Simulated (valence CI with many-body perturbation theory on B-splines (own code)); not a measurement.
The numbers below are computed, except where a source is named.
Hyperfine factors and g values of Th⁷⁷⁺

Level of theory: relativistic CI+MBPT: three valence electrons over a frozen Dirac-Fock core [Ne], a basis of 11 s, 11 p, 10 d, 8 f, 5 g, 2 h functions for each j, with the one-electron correlation potential Σ1, the two-electron term Σ2, the three-electron term Σ3, Breit, model QED; selected CI, second order for the rest, scaled by the run's own slope (own B-spline code, finite nucleus).

No measured spectrum was set against this ion. As an estimate, large intervals hold to a few tenths of a per cent, small ones and those within an open d or f shell to about a per cent.

A/g_I is the dipole constant over the nuclear g factor μ/I (μ in nuclear magnetons, uniformly magnetised nucleus), B/Q the quadrupole constant per barn. Both hold the static response of the core; the bare values leave it out. Large factors of s and p1/2 electrons are usually good to 5 to 10 %; those of open d and f shells near neutrality can be off by tens of per cent, and small factors of p3/2, d and f electrons come from cancelling terms and can be off by a factor of two or in sign, in half-filled shells by more. B is blank for J = 1/2, where it vanishes, and for nearly pure S terms. Energies count from the lowest level.

Levels are named by their leading jj configuration (3d3/2^4 stands for four electrons in 3d with j = 3/2), which in mixed levels can hold well under half, so a name can repeat and another be missing. Letters in brackets count levels of one name in rising energy.

```tsv
Level	E (eV)	g	A/g_I (MHz)	A/g_I bare	B/Q (MHz/b)	B/Q bare
(3s^2 3p1/2) J=1/2	0.0	0.636	5630000	5550000		
(3s 3p1/2^2) J=1/2	233.5	2.035	1.59e+07	1.56e+07		
(3s^2 3p3/2) J=3/2	944.5	1.313	443000	440000	922000	913000
(3s 3p1/2 3p3/2) J=3/2 [a]	1136.9	1.599	3250000	3200000	754000	746000
(3s 3p1/2 3p3/2) J=5/2	1161.1	1.317	4550000	4470000	823000	815000
(3s 3p1/2 3p3/2) J=3/2 [b]	1183.8	0.967	585000	584000	356000	354000
(3s 3p1/2 3p3/2) J=1/2	1200.2	1.287	-6430000	-6300000		
(3s^2 3d3/2) J=3/2	1249.4	0.834	24300	34400	250000	251000
(3s 3p1/2 3d3/2) J=3/2 [a]	1403.2	0.702	-869000	-844000	299000	300000
(3p1/2^2 3p3/2) J=3/2	1423.7	1.067	740000	736000	602000	596000
(3s 3p1/2 3d3/2) J=5/2	1430.7	1.001	4440000	4370000	114000	119000
(3s^2 3d5/2) J=5/2	1435.9	1.183	131000	135000	186000	189000
(3s 3p1/2 3d3/2) J=1/2	1466.5	0.411	-6790000	-6660000		
(3s 3p1/2 3d3/2) J=3/2 [b]	1480.5	1.259	3670000	3610000	237000	236000
(3s 3p1/2 3d5/2) J=5/2 [a]	1633.1	1.343	1470000	1450000	175000	177000
(3s 3p1/2 3d5/2) J=7/2	1653.1	1.222	3140000	3100000	97500	101000
(3s 3p1/2 3d5/2) J=5/2 [b]	1666.0	1.027	-48200	-38100	173000	175000
(3s 3p1/2 3d5/2) J=3/2	1670.3	1.112	-4040000	-3950000	101000	103000
(3p1/2^2 3d3/2) J=3/2	1687.9	0.773	242000	244000	164000	168000
(3p1/2^2 3d5/2) J=5/2	1911.6	1.183	79900	90500	151000	154000
(3s 3p3/2^2) J=5/2	2095.3	1.434	3550000	3490000	107000	105000
(3s 3p3/2^2) J=1/2	2144.1	1.942	1.60e+07	1.57e+07		
(3s 3p3/2^2) J=3/2	2153.3	1.182	-2670000	-2610000	-85600	-84700
(3p1/2 3p3/2^2) J=5/2	2343.5	1.186	2360000	2330000	55000	54600
(3p1/2 3p3/2^2) J=3/2	2354.1	1.423	278000	286000	-27900	-28000
(3s 3p3/2 3d3/2) J=1/2 [a]	2373.3	1.570	1.09e+07	1.07e+07		
(3s 3p3/2 3d3/2) J=3/2 [a]	2376.3	1.249	917000	910000	33100	30000
(3s 3p3/2 3d3/2) J=1/2 [b]	2380.7	1.226	1500000	1490000		
(3s 3p3/2 3d3/2) J=7/2	2384.9	1.198	2550000	2520000	1050000	1050000
(3s 3p3/2 3d3/2) J=5/2 [a]	2386.9	1.160	924000	918000	479000	473000
(3s 3p3/2 3d3/2) J=3/2 [b]	2424.3	0.995	882000	875000	-459000	-453000
(3s 3p3/2 3d3/2) J=5/2 [b]	2438.0	0.980	-327000	-312000	449000	449000
(3s 3p3/2 3d3/2) J=1/2 [c]	2447.8	0.613	4080000	4010000		
(3s 3p3/2 3d5/2) J=9/2	2551.3	1.313	1970000	1940000	1120000	1110000
(3s 3p3/2 3d5/2) J=5/2 [a]	2579.6	1.336	3000000	2960000	-498000	-492000
(3s 3p3/2 3d5/2) J=7/2 [a]	2589.3	1.260	1320000	1300000	489000	487000
(3s 3p3/2 3d5/2) J=3/2 [a]	2595.2	1.129	-1540000	-1510000	-529000	-524000
(3p1/2 3p3/2 3d3/2) J=5/2 [a]	2596.1	0.944	1490000	1470000	-65700	-63500
(3p1/2 3p3/2 3d3/2) J=3/2 [a]	2607.3	0.879	874000	866000	-508000	-502000
(3p1/2 3p3/2 3d3/2) J=1/2 [a]	2611.2	0.168	2820000	2760000
```

Problem. Take the isotope of mass number 229, with I = 5/2, μ = 0.46 μN and Q = 3.11 b. What is the hyperfine structure of (3s 3p1/2 3p3/2) J=5/2?

Solution. From the table A = 837000 MHz, B = 2560000 MHz. Shifts from the centre of gravity in MHz: F = 0: -5530000, F = 1: -5310000, F = 2: -4630000, F = 3: -3040000, F = 4: 150000, F = 5: 5870000.

Run time: a run of the calculation behind this needed 54 s (wall time) on one thread of Arm Neoverse V2. The host was shared with other jobs.
